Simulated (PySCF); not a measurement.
Isomers of C7H6F2, mass 128.044 u with the commonest isotopes. Theory: B3LYP/def2-SVPD in PySCF (dipole) on a GFN2-xTB geometry, gas phase. One conformer each, none proved a minimum here; rigid rotors.

Question: Order these by out-of-plane moment Σ m c² = (Ia + Ib − Ic)/2, smallest first.
A. `[CH2:1]=[C:2]1[C:3]([CH2:4][F:5])=[CH:6]/[C:7]1=[CH:8]/[F:9]` with C2–C3–C4–F5 180°
B. `[F:1][CH:2]([F:3])[c:4]1[cH:5][cH:6][cH:7][cH:8][cH:9]1` with F1–C2–C4–C5 -61°
C. `C#C[C@H]1C(=C)CC1(F)F`

Answer: A (1.61 u·Å²), B (44.42 u·Å²), C (47.37 u·Å²).

Question: Order these by rotational constant C, smallest first.
A. `[F:1][CH:2]([F:3])[c:4]1[cH:5][cH:6][cH:7][cH:8][cH:9]1` with F1–C2–C4–C5 -61°
B. `C#C[C@H]1C(=C)CC1(F)F`
C. `[CH2:1]=[C:2]1[C:3]([CH2:4][F:5])=[CH:6]/[C:7]1=[CH:8]/[F:9]` with C2–C3–C4–F5 180°

Answer: C (709.8 MHz), A (977.6 MHz), B (1100 MHz).

Question: Order these by radius of gyration √(Σ m r²/M), smallest first.
A. `[CH2:1]=[C:2]1[C:3]([CH2:4][F:5])=[CH:6]/[C:7]1=[CH:8]/[F:9]` with C2–C3–C4–F5 180°
B. `[F:1][CH:2]([F:3])[c:4]1[cH:5][cH:6][cH:7][cH:8][cH:9]1` with F1–C2–C4–C5 -61°
C. `C#C[C@H]1C(=C)CC1(F)F`

Answer: C (1.990 Å), B (2.094 Å), A (2.361 Å).

| SMILES | point group | Ia (u·Å²) | Ib (u·Å²) | Ic (u·Å²) | κ | μa (D) | μb (D) | μc (D) |
| --- | --- | --- | --- | --- | --- | --- | --- | --- |
| FC(F)c1ccccc1 | near Cs | 137.47 | 468.35 | 516.98 | -0.92 | 2.33 | 1.05 | 0.12 |
| C#C[C@H]1C(=C)CC1(F)F | C1 | 252.09 | 302.26 | 459.60 | 0.26 | 1.54 | 1.74 | 0.13 |
| C=C1C(CF)=C/C1=C/F | Cs | 124.82 | 590.38 | 711.98 | -0.91 | 0.62 | 0.38 | 0.01 |

Cost: 3 timed runs behind this (TDDFT B3LYP/def2-SVPD; inputs of 15 atoms) took 32 to 86 s of wall time each, on one thread of Intel Xeon at 2.7 GHz (where recorded). Some hosts were shared with other jobs.
